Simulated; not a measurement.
Two isomers of C4H8BN: A = `BCC1CC=N1`, B = `BC(C)N=C=C`.

Gas-phase electronic energies from the program, PBE0-D4/def2-TZVP geometries. CCSD(T)/CBS is the MP2 limit (def2-TZVPP, def2-QZVPP) plus CCSD(T) − MP2 in def2-TZVPP, frozen cores. DFT in def2-TZVPP. One conformer a species, not always the lowest.

Q: Which isomer does CCSD(T)/CBS put lower? Give the gap. (Best estimate.)

A: The calculation gave: A, by 3.2 kcal/mol.

Q: Give E(B) − E(A) in kcal/mol with MP2/def2-TZVPP, CCSD(T)/def2-TZVPP, CCSD/def2-TZVPP, HF/def2-TZVPP, r2SCAN-D4, ωB97M-V, B2PLYP. (Best estimate.)

A: The calculation gave: MP2/def2-TZVPP 3.2, CCSD(T)/def2-TZVPP 3.2, CCSD/def2-TZVPP 3.5, HF/def2-TZVPP -0.7, r2SCAN-D4 -1.9, ωB97M-V 2.3, B2PLYP -1.8. The order is the other way round with HF/def2-TZVPP, r2SCAN-D4, B2PLYP.

Largest T1 diagnostic: 0.013.

In def2-TZVPP, CCSD(T) changes the Hartree–Fock value by +3.9 kcal/mol (the triples alone add −0.2 kcal/mol) and MP2 changes it by +3.9 kcal/mol. From PBE to PBE0 (25 % exact exchange), in def2-TZVPP and without D4, E(B) − E(A) moves by +3.1 kcal/mol.

Wall-clock times of runs on species here (14 atoms): PBE0-D4/def2-TZVPP single point (2 runs), 3.3 to 3.5 s each; CCSD(T)/def2-TZVPP single point (2 runs), 14 to 16 min each. They ran on 4 threads of Arm Neoverse V2. The hosts were shared, and the program was a development build.
